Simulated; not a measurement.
All-electron atom: Bk III in [Rn] 5f9.

Calculated with a radial shooting solver on a logarithmic mesh with Libxc functionals: non-relativistic Kohn-Sham, revPBE, spin-unpolarised, spherical densities, point nucleus; relativity is left out, which matters for an element this heavy.

Energy parts (hartree):
| part | energy |
|---|---|
| total | -29104.3403 |
| kinetic | 29098.7846 |
| electron-nucleus | -69016.3234 |
| Hartree | 11288.3497 |
| exchange-correlation | -475.1512 |

Orbitals (lengths in bohr, moments of r in powers of bohr):
| orbital | occ. | eigenvalue (hartree) | <r^2> |
|---|---|---|---|
| 1s | 2 | -4121.271 | 0.0003243 |
| 2s | 2 | -722.7893 | 0.004960 |
| 2p | 6 | -700.5773 | 0.003637 |
| 3s | 2 | -185.5255 | 0.02965 |
| 3p | 6 | -174.5374 | 0.02697 |
| 3d | 10 | -154.0193 | 0.02030 |
| 4s | 2 | -48.30021 | 0.1307 |
| 4p | 6 | -43.13039 | 0.1305 |
| 4d | 10 | -33.46810 | 0.1277 |
| 4f | 14 | -20.00083 | 0.1163 |
| 5s | 2 | -10.80966 | 0.5378 |
| 5p | 6 | -8.74030 | 0.5818 |
| 5d | 10 | -5.08773 | 0.7103 |
| 5f | 9 | -0.87157 | 1.512 |
| 6s | 2 | -1.82667 | 2.787 |
| 6p | 6 | -1.26697 | 3.566 |

The highest occupied level is 5f at -23.717 eV. Summed over all electrons, <r^2> = 56.65 bohr^2, which gives a Langevin (diamagnetic) susceptibility term of -44.9 x 10^-6 cm^3/mol. Virial ratio -V/T = 2.00019.

The run behind this took 0.19 s of wall time on one thread (processor not recorded).
